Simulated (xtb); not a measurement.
Someone meant to run xtb with GFN2-xTB on hydrogen fluoride, charge +1, doublet, geometry from GFN2-xTB (a state made from the parent by changing its charge; the spin is typed, not shown lowest), atoms displaced at random by about 0.06 Å a coordinate.

Input for xtb:
```
$ xtb mol.xyz --gfn 2 --chrg 1 --uhf 1 --opt --cycles 2 --json

# file mol.xyz
2

F     -0.00275058     0.06896858    -0.07085957
H      0.07960671     0.05168982     0.92651890
```

Output, abridged:

```
         5                         -0.4553234             -12.3900 (LUMO)
      -------------------------------------------------------------
                  HL-Gap            0.5639278 Eh           15.3453 eV
             Fermi-level           -0.8782692 Eh          -23.8989 eV

     #   Z          covCN         q      C6AA      α(0)
     1   9 F        0.725     0.351     6.851     3.091
     2   1 H        0.725     0.649     0.215     0.735

 Mol. C6AA /au·bohr⁶  :          9.382808
 Mol. C8AA /au·bohr⁸  :        153.148723
 Mol. α(0) /au        :          3.825638

Wiberg/Mayer (AO) data.
largest (>0.10) Wiberg bond orders for each atom

 ---------------------------------------------------------------------------
     #   Z sym  total        # sym  WBO       # sym  WBO       # sym  WBO
 ---------------------------------------------------------------------------
     1   9 F    0.579 --     2 H    0.579
     2   1 H    0.579 --     1 F    0.579
 ---------------------------------------------------------------------------

Topologies differ in total number of bonds
Writing topology from bond orders to xtbtopo.mol

molecular dipole:
                 x           y           z       tot (Debye)
 q only:        0.097       0.109       1.100
   full:        0.112       0.106       1.291       3.305
molecular quadrupole (traceless):
                xx          xy          yy          xz          yz          zz
 q only:       -1.032       0.014      -1.037       0.268       0.157       2.069
  q+dip:       -1.252       0.016      -1.263       0.325       0.182       2.515
   full:       -1.066       0.017      -1.073       0.278       0.192       2.138

optimized geometry written to: xtbopt.xyz

           -------------------------------------------------
          | TOTAL ENERGY               -4.473070144601 Eh   |
          | GRADIENT NORM               0.002433043748 Eh/α |
          | HOMO-LUMO GAP              15.345257073332 eV   |
           -------------------------------------------------

normal termination of xtb
```

Diagnose this run.

--cycles 2 stops the optimiser early. The run doesn't converge: `*** FAILED TO CONVERGE GEOMETRY OPTIMIZATION IN 2 ITERATIONS ***`. Mend: leave the default.
```diff
-$ xtb mol.xyz --gfn 2 --chrg 1 --uhf 1 --opt --cycles 2 --json
+$ xtb mol.xyz --gfn 2 --chrg 1 --uhf 1 --opt --json
```
The mended run converges to -4.47308 Eh.
